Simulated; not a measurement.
M(CO)6 with several metals: PBE-D4/def2-TZVP single points on relaxed structures, gas phase. Core potentials for Mo, W, no spin–orbit coupling. HOMO and LUMO are taken over both spins. Singlets are spin-restricted. Sets without diffuse functions give affinities that are too small. The spins of the ions were chosen, not always searched. Names give formal oxidation states. A dash marks a value that wasn't run or was left out as unsound. The structures are stationary points that may keep the symmetry of their start. Remarks come from the PBE and PBE0 runs and from stability tests at other levels; not every state was tested. A HOMO above zero means that the electron is unbound at that level and held by the basis, or that self-interaction error raises the level; the energy of removing that electron tells which. HOMO above LUMO (over both spins in singlets and doublets, within one spin in higher multiplets; at PBE or PBE0), or a gap under 0.15 eV within one spin, warns that the state may not be the lowest or that an electron is smeared out.

```csv
species,atoms,state,geometry,HOMO (eV),LUMO (eV),gap (eV),vertical IE (eV),vertical EA (eV),lowest of the spins relaxed,point group (within 0.1 Å),remarks
W(CO)6 (WC6O6),13,singlet,r2SCAN-D4/def2-SVP,-6.39,-2.92,3.47,8.82,0.67,"singlet, of singlet/triplet",Oh,"HOMO above zero (-1 doublet), gap within one spin near zero at PBE or PBE0 (-1 doublet)"
Mo(CO)6 (MoC6O6),13,singlet,PBE-D4/def2-SVP,-6.52,-2.93,3.59,8.97,0.68,"singlet, of singlet/triplet",Oh,"HOMO above zero (-1 doublet), gap within one spin near zero at PBE or PBE0 (-1 doublet)"
Cr(CO)6 (CrC6O6),13,singlet,PBE-D4/def2-SVP,-6.58,-2.57,4.00,9.08,0.24,"singlet, of singlet/triplet",Oh,"restricted SCF unstable in HF, HOMO above zero (-1 doublet), gap within one spin near zero at PBE or PBE0 (-1 doublet)"
```

Q: Estimate the rows for V(CO)6 (VC6O6) (doublet; reduced ion singlet, PBE-D4/def2-SVP geometry).

A: 
| species | atoms | state | geometry | HOMO (eV) | LUMO (eV) | gap (eV) | vertical IE (eV) | vertical EA (eV) | lowest of the spins relaxed | point group (within 0.1 Å) | remarks |
| --- | --- | --- | --- | --- | --- | --- | --- | --- | --- | --- | --- |
| V(CO)6 (VC6O6) | 13 | doublet; reduced ion singlet | PBE-D4/def2-SVP | -5.85 | -5.46 | 0.39 | – | 3.13 | – | – | no other spin run |

The gap (eV) runs from 0.39 (V(CO)6) to 4.00 (Cr(CO)6). The vertical IE (eV) runs from 8.82 (W(CO)6) to 9.08 (Cr(CO)6). The vertical EA (eV) runs from 0.24 (Cr(CO)6) to 3.13 (V(CO)6).

Cost: 22 of the runs behind this (inputs of 13 atoms) took 6 to 66 s of wall time each (median 15 s), on 4 threads of various Arm Neoverse and Intel Xeon processors. Among them: r2SCAN-D4/def2-SVP relaxation, 12 s; PBE-D4/def2-SVP relaxation (3 runs), 13 to 14 s each; PBE-D4/def2-TZVP single point (14 runs), 6 to 66 s each. Launch command: `dft run in.yaml --threads 4 --pin off --events-out ev --progress --plain --max-ram 9574MiB`. Each time covers all that its run computed. The hosts were shared with other jobs. The program was a development build.
